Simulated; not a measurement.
**One reagent, a row of partners**

Four-centre ligand exchange: CH₆OSi ([CH3][O][SiH3]) meets different reagents, and the same bond of it breaks. Each row is one chosen step, not always the lowest open to these reactants.

Gas-phase electronic energies, without zero-point energy, by CCSD(T) at an estimated basis limit (MP2 extrapolated from triple and quadruple zeta, plus CCSD(T) − MP2 in triple zeta); the program, def2-TZVPP and QZVPP, frozen cores, on PBE0-D4/def2-TZVP structures. Extrapolation: Hartree–Fock as exp(−7.88 √X), correlation as X^−2.97. All energies, in kJ/mol, count from the separated reactants, without counterpoise correction; the start and end structures are the complexes reached by relaxing down from the saddle, and deeper ones may exist. Brackets give SMILES, or, where every atom is bracketed, only which atoms are joined. Steps whose reference was doubtful or whose search ended elsewhere are left out.

| reactants | products | broken | formed | start structure | saddle | end structure |
| --- | --- | --- | --- | --- | --- | --- |
| Si₄H₁₀O ([OH][Si]([SiH3])([SiH3])[SiH3]) + CH₆OSi ([CH3][O][SiH3]) | Si₅H₁₂O ([SiH3][O][Si]([SiH3])([SiH3])[SiH3]) + CH₄O ([CH3][OH]) | H–O, O–Si | H–O, O–Si | -35.6 | ? | -37.6 |
| CH₆OSi ([CH3][O][SiH3]) + HCl | SiH₃Cl ([SiH3][Cl]) + CH₄O ([CH3][OH]) | Cl–H, O–Si | Cl–Si, H–O | -24.8 | 54.1 | -21.7 |
| CH₆OSi ([CH3][O][SiH3]) + H₂S | SiH₄S ([SiH3][SH]) + CH₄O ([CH3][OH]) | H–S, O–Si | H–O, S–Si | -13.4 | 112.0 | 16.9 |
| CH₆OSi ([CH3][O][SiH3]) + NH₃ | SiNH₅ ([NH2][SiH3]) + CH₄O ([CH3][OH]) | H–N, O–Si | H–O, N–Si | -11.0 | 127.9 | 23.6 |
| Si₄H₁₀ ([SiH3][SiH]([SiH3])[SiH3]) + CH₆OSi ([CH3][O][SiH3]) | Si₅H₁₂ ([SiH3][Si]([SiH3])([SiH3])[SiH3]) + CH₄O ([CH3][OH]) | H–Si, O–Si | H–O, Si–Si | -17.5 | 191.9 | 45.6 |

Question: What is the height of the saddle for Si₄H₁₀O ([OH][Si]([SiH3])([SiH3])[SiH3]) + CH₆OSi ([CH3][O][SiH3])? (To be estimated.)

Answer: The calculation gives: 80.4 kJ/mol relative to the separated reactants, between the members at 54.1 and 112.0; above its start structure the barrier is 80.4 − (-35.6) ≈ 116.0 kJ/mol.

No T1 diagnostic of these runs exceeds 0.014.

For scale, one of the runs: CCSD(T)/def2-TZVPP, 527 basis functions, launched by `dft run in.yaml --threads 4 --pin off --events-out ev --progress --plain --max-ram 41984MiB --backend cuda --devices 0, --max-vram 37GiB`. Time: 45 s of wall clock on 4 CPU threads of an AMD EPYC 7R13 and a share of one NVIDIA H100; the host was shared. Peak host memory: 2.5 GiB.
